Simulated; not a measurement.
Task: The table gives one normalised radial function P(r) = r R(r) (large component) of Th84+ in [He] 2s2 2p2 (r in bohr). All-electron calculation, Dirac Kohn-Sham, PBE, spin-unpolarised, spherical densities, point nucleus; open shells are shared between the two j in proportion to 2j + 1. Program: a radial shooting solver on a logarithmic mesh with Libxc functionals.

r,P
0.0009424,2.6039
0.00117,3.0024
0.00144,3.4277
0.001787,3.9100
0.0022,4.4073
0.002731,4.9455
0.003362,5.4666
0.004173,5.9825
0.005138,6.4187
0.006326,6.7508
0.007851,6.9311
0.009666,6.8929
0.012,6.5867
0.01477,6.0142
0.01833,5.1507
0.02257,4.1286
0.02801,2.9918
0.03449,1.9662
0.0428,1.1043
0.0527,0.5360
0.06541,0.2040
0.08053,0.0624
0.09995,0.0131
0.1231,0.0020
0.1527,0.0002
0.188,0.0000
0.2334,0.0000
0.2873,0.0000
0.3566,0.0000
0.4391,0.0000

Which n and l does it have? It may be an empty orbital.

Result: n = 1, l = 0: the number of nodes gives n - l - 1 = 0, the rise at small r points to l (this Dirac orbital starts as r^gamma with gamma = sqrt((l + 1)^2 - (Z/c)^2) = 0.75; the j = 1/2 orbital of l + 1 starts with the same power, but with a smaller coefficient, and then steepens), and the extent must fit the shell. The curve is that of 1s1/2. 1s1/2: eigenvalue -120583 eV, 0 radial nodes, <r> = 0.0140 bohr, 90 % of the charge inside 0.0259 bohr.

Timing: the run behind this took 0.04 s on one thread (processor not recorded).
